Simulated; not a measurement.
Question: These are the eigenvalues of the occupied orbitals of an atom or ion with whole-number occupations (hartree). Method: Dirac Kohn-Sham, BLYP, spin-unpolarised, spherical densities, finite nucleus; Fermi nuclear charge, rms radius of each element as measured or else 0.836 A^(1/3) + 0.57 fm; computed with a radial shooting solver on a logarithmic mesh with Libxc functionals.

| orbital | eigenvalue |
|---|---|
| 1s1/2 | -8158.654 |
| 2s1/2 | -1716.745 |
| 2p1/2 | -1684.401 |
| 2p3/2 | -1141.298 |
| 3s1/2 | -477.7666 |
| 3p1/2 | -459.6894 |
| 3p3/2 | -327.0848 |
| 3d3/2 | -296.5251 |
| 3d5/2 | -275.5691 |
| 4s1/2 | -151.6780 |
| 4p1/2 | -142.2938 |
| 4p3/2 | -103.7776 |
| 4d3/2 | -88.71762 |
| 4d5/2 | -82.89820 |
| 4f5/2 | -63.23195 |
| 4f7/2 | -61.48734 |
| 5s1/2 | -52.97764 |
| 5p1/2 | -48.56836 |
| 5p3/2 | -36.95205 |
| 5d3/2 | -30.37416 |
| 5d5/2 | -28.77342 |
| 6s1/2 | -22.50595 |
| 5f5/2 | -20.79697 |
| 6p1/2 | -20.65624 |
| 5f7/2 | -20.40464 |
| 6p3/2 | -17.24214 |

Which element is it, and in what charge state? The configuration may be excited.

Answer: Z = 118, oganesson, charge +21: Og21+ in [Hg] 5f(5/2: 5, 7/2: 8) 6p(1/2: 2, 3/2: 2). The list shows which subshells hold electrons but not how many an open one holds; the 1s level, -8158.7 hartree, gives Z - s = 127.7 by -(Z - s)^2/2, which with screening and relativity narrows Z to a few neighbours, and the depths of the outer levels then fix element, charge and occupations together.

The calculation behind this needed 0.14 s of wall time on one thread (processor not recorded).
